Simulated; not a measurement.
Total energies of Pt(nbd)Cl2 (C7H8Cl2Pt) from the program at PBE0-D4/def2-TZVP, gas phase (1 Eh = 27.2114 eV = 2625.5 kJ/mol). The reference geometry is relaxed at PBE-D4/def2-SVP.

```tsv
state	geometry	energy (Eh)
charge 0 singlet	reference	-1310.88158
charge 1 doublet	reference	-1310.55771
charge -1 doublet	reference	-1310.90363
charge 0 triplet	relaxed at PBE-D4/def2-SVP	-1310.79485
free Pt atom (triplet)	–	-119.25494
free C atom (triplet)	–	-37.80537
free H atom (doublet)	–	-0.50104
free Cl atom (doublet)	–	-459.99739
```

In the def2 sets Pt takes a core potential; there is no spin–orbit coupling.

Task: Work out the vertical ionisation energy to the doublet.

Result: E(charge 1 doublet) − E(charge 0 singlet) = -1310.55771 − (-1310.88158) = 0.32387 Eh = 8.81 eV. For comparison, −ε of the highest occupied level is 7.12 eV at this level, 1.69 eV less.

Task: Work out the vertical electron affinity, to the doublet.

Result: E(charge 0 singlet) − E(charge -1 doublet) = -1310.88158 − (-1310.90363) = 0.02205 Eh = 0.60 eV. The basis lacks diffuse functions, which makes affinities too small.

Task: Give the fundamental gap IE − EA, the Mulliken electronegativity (IE + EA)/2 and the hardness (IE − EA)/2.

Result: From the values in Eh: IE − EA = 0.32387 − 0.02205 = 0.30182 Eh = 8.21 eV; (IE + EA)/2 = 4.71 eV; (IE − EA)/2 = 4.11 eV. The HOMO–LUMO gap of the same run is 5.02 eV, 3.19 eV smaller than the fundamental gap.

Task: Which of the charge 0 states is lowest, and how far above it are the others?

Result: The singlet. triplet: -1310.79485 − (-1310.88158) = 0.08673 Eh = 227.7 kJ/mol. The triplet differs in its bonds from the reference.

Task: What is the binding energy per atom against free atoms?

Result: Atoms: 1 × (-119.25494) + 7 × (-37.80537) + 8 × (-0.50104) + 2 × (-459.99739) = -1307.89563 Eh. Binding: -1307.89563 − (-1310.88158) = 2.98595 Eh = 81.25 eV, or 4.51 eV for each of 18 atoms (no zero-point energy, no counterpoise term).

At PBE0-D4/def2-TZVP the highest occupied level of the charge -1 doublet lies above zero (up to 0.99 eV). By energy differences its removal costs 0.60 eV (vertical, to the charge 0 singlet, at PBE0-D4/def2-TZVP); self-interaction error and the lack of diffuse functions both raise the level.

Run times: 4 timed runs behind this (PBE0-D4/def2-TZVP single point; inputs of 18 atoms) took 20 s to 2.1 min of wall time each, on 4 threads of Intel Xeon 6975P-C. Launch command: `dft run in.yaml --threads 4 --pin off --events-out ev --progress --plain --max-ram 9574MiB`. The hosts were shared, so the times are rough. The program was a development build.
